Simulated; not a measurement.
Starting geometry of a relaxation: GeH5Si (intended: SMILES [SiH3][GeH2]), flat 2D drawing taken as the geometry.

```xyz
7

Si    -1.0353     0.0008     0.0000
Ge     1.3475     0.0008     0.0000
H     -2.4994     0.0008     0.0000
H     -1.0353     1.4643     0.0000
H     -1.0353    -1.4652     0.0000
H      2.1297    -1.3540     0.0000
H      2.1280     1.3527     0.0000
```
Charge 0, spin multiplicity 2.

The numbers are results of PBE0/def2-TZVP, unrestricted as run, not measurements.

After 6 energy evaluations the energy has fallen by 6.18 kcal/mol and the intended bonds are there. The end point (C2v): saddle of order 2, 1430i, 199i cm⁻¹. The lowest imaginary mode moves mainly H4, H5, H3. The symmetry of the start probably held the run here.
Displaced along the imaginary mode, the structure relaxes by a further 64.4 kcal/mol and now the bonds are those of the previous point (now against before: Ge–Si 2.38 against 2.49 Å; sorted bond angles differing by up to 70°, as the planar silicon becomes tetrahedral). The end point (Cs): first-order saddle, 115i cm⁻¹. The lowest imaginary mode moves mainly H6, H7, H4, H5, H3.
Followed downhill from there, the structure relaxes by a further 0.58 kcal/mol and now the bonds are those of the previous point (now against before: another conformation, H–Ge–Si–H torsions 57/64/176° against 3/116/124°). The end point (Cs): minimum.

Final geometry:
Bond lengths (Å): Si1–Ge2 2.370, Si1–H3 1.486, Si1–H4 1.486, Si1–H5 1.489, Ge2–H6 1.542, Ge2–H7 1.542; angles (°): Ge2–Si1–H3 108.8, Ge2–Si1–H4 108.7, Ge2–Si1–H5 112.7, H3–Si1–H4 109.2, H3–Si1–H5 108.7, H4–Si1–H5 108.7, Si1–Ge2–H6 114.7, Si1–Ge2–H7 114.7, H6–Ge2–H7 109.4.

At the end point <S²> = 0.75.  The large drop along the stiff mode comes mainly from the four-coordinate silicon, held planar by the flat start, becoming tetrahedral. Bonds are judged by distance (1.2 times the sum of covalent radii, 1.32 for bridging hydrogen, 1.5 where pieces are held stiffly; atoms across a flat four-ring of two O, N, S or halogen bridges, and doubly bridged s-block atoms, are not joined).
